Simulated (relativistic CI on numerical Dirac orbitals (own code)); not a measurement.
U²⁺: 6s photoemission

Computed with this model: Dirac-Coulomb-Breit CI, orbitals from a KLI potential per configuration, model QED, multiplet model of photoemission in the sudden approximation, unscaled Slater integrals; configurations [Rn] 5f4 → [Xe] 4f14 5d10 5f4 6s 6p6; 300 K; Lorentzian 2.8 eV and Gaussian 0.6 eV FWHM. Energies are those of the free ion, without screening or charge transfer. The energies are binding energies and can lie tens of eV above those of solids. Without intra-shell correlation the exchange splitting of an s hole comes out too large, often by half or more. S is read from ⟨S²⟩ = S(S + 1).

free ion: ground-state S = 1.93, centroid 65.32 eV. Peaks (eV, height): 64.0 (100), 67.6 (67).

Strongest unbroadened transitions for free ion:

```csv
Energy (eV),Relative strength
63.76,100.0
63.97,39.8
65.73,0.1
66.20,0.7
66.60,0.5
66.80,6.5
67.30,0.0
67.41,0.2
67.70,10.5
67.77,1.8
67.83,62.0
68.02,2.1
68.69,0.4
68.94,1.1
68.98,0.1
69.18,0.1
69.62,0.2
70.02,0.1
```
